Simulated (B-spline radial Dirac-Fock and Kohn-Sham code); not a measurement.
## Magnetic form factor of the 5d shell of Bk²⁵⁺

System: berkelium as Bk²⁵⁺, 1s2 2s2 2p6 3s2 3p6 3d10 4s2 4p6 4d10 4f14 5s2 5p6 5d4.

The run's input, task.json:

```json
{"items": [{
  "Z": 97,
  "q": 25,
  "cfg": [[1, 0, 2], [2, 0, 2], [2, 1, 6], [3, 0, 2], [3, 1, 6], [3, 2, 10], [4, 0, 2], [4, 1, 6], [4, 2, 10], [4, 3, 14], [5, 0, 2], [5, 1, 6], [5, 2, 4]],
  "A": 247,
  "rrms": 5.8153,
  "do": ["scatter"],
  "s": [0.0, 0.04, 0.05, 0.06, 0.07, 0.09, 0.11, 0.13, 0.16, 0.2, 0.25, 0.31, 0.38, 0.47, 0.58, 0.72, 0.9, 1.11, 1.37, 1.7, 2.1, 2.6, 3.22],
  "pz": [0, 0.1, 0.2, 0.3, 0.4, 0.5, 0.6, 0.8, 1.0, 1.2, 1.4, 1.6, 1.8, 2.0, 2.5, 3.0, 4.0, 5.0, 7.0, 10.0, 15.0, 20.0, 30.0, 40.0, 60.0, 100.0],
  "hv_scatter": [2000, 5000, 8047.8, 20000, 30000, 50000, 100000, 500000]
}]}
```

Command: `python xray_run.py task.json out`

The computed values come from a radial B-spline solver: Dirac-Fock densities. ⟨j_K⟩ is the integral of the 5d radial density with the spherical Bessel function j_K(4πsr), s = sin θ/λ.

```tsv
s (Å⁻¹)	⟨j0⟩	⟨j2⟩	⟨j4⟩
0	1.0000	0.0000	0.0000
0.04	0.9936	0.0026	0.0000
0.05	0.9900	0.0040	0.0000
0.06	0.9856	0.0057	0.0000
0.07	0.9805	0.0078	0.0000
0.09	0.9679	0.0128	0.0001
0.11	0.9523	0.0189	0.0001
0.13	0.9339	0.0261	0.0002
0.16	0.9013	0.0387	0.0005
0.2	0.8495	0.0585	0.0013
0.25	0.7734	0.0865	0.0030
0.31	0.6701	0.1227	0.0066
0.38	0.5413	0.1642	0.0135
0.47	0.3776	0.2088	0.0274
0.58	0.2034	0.2402	0.0510
0.72	0.0501	0.2363	0.0863
0.9	-0.0294	0.1748	0.1236
1.11	-0.0145	0.0793	0.1343
1.37	0.0384	0.0031	0.0990
```

Radial moments of the shell: ⟨r²⟩ = 0.5458, ⟨r⁴⟩ = 0.4148, ⟨r⁶⟩ = 0.4031 in powers of bohr.
